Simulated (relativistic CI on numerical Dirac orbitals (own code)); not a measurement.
**The 75-electron sequence from Re to Pa16+**

These numbers are calculated, not measured: Dirac-Coulomb-Breit CI, orbitals from a KLI potential per configuration, QED by a radiative potential, unscaled Slater integrals (own radial code, finite nucleus).

Configuration list (outside the closed core [Kr] 4d10 4f14): 5s²5p⁶5d⁷, 5s²5p⁶5d⁵6s², 5s²5p⁶5d⁶6s, 5s²5p⁶5d⁶5f, 5s²5p⁵5d⁸, 5s²5p⁴5d⁹, 5s5p⁶5d⁸. Levels of other configurations are missing.

Energies above each ion's lowest level, in cm⁻¹. Levels are followed by their leading LS label, which can pass from one level to another where the coupling changes.

```tsv
Ion	5s²5p⁶5d⁷ ⁴F9/2	5s²5p⁶5d⁷ ²P3/2	5s²5p⁶5d⁷ ⁴F7/2	5s²5p⁶5d⁷ ⁴F3/2	5s²5p⁶5d⁷ ⁴P5/2
Re					
Hg5+	0.0	12068.0	13716.0	22009.6	23848.9
Tl6+	0.0	12898.9	16577.0	25625.8	27537.8
Pb7+	0.0	13632.4	19697.2	29454.9	31452.2
Bi8+	0.0	14303.5	23088.6	33516.0	35620.4
At10+	0.0	15533.2	30730.3	42400.6	44775.9
Rn11+	0.0	16113.3	35003.5	47255.7	49786.9
Fr12+	0.0	16678.8	39593.3	52405.8	55101.9
Ra13+	0.0	17233.8	44511.8	57865.9	60733.6
Ac14+	0.0	17781.3	49770.8	63650.6	66694.4
Th15+	0.0	18323.3	55383.4	69775.1	72998.4
Pa16+	0.0	18861.5	61361.4	76253.0	79658.0
```

In the calculation the lowest level changes from 5s²5p⁶5d⁵6s² ⁶S5/2 to 5s²5p⁶5d⁷ ⁴F9/2 at Hg5+.

Between Z = 88 and 91 the energy of 5s²5p⁶5d⁷ ²P3/2 follows a local power law Z^2.7. For orientation: electrostatic splittings inside a shell grow about linearly with the screened charge, excitations that change n as its square, and fine structure as its fourth power; written in Z itself the exponents are larger, since the screened charge grows faster in proportion.

The members near neutrality are the least accurate: they can be off by several eV, miss lower levels of configurations outside the list, or start from a wrong lowest level.

Time and hardware: 12 timed runs behind this needed 0.94 to 1.3 s of wall time each (median 0.97 s), on one thread (processor not recorded).
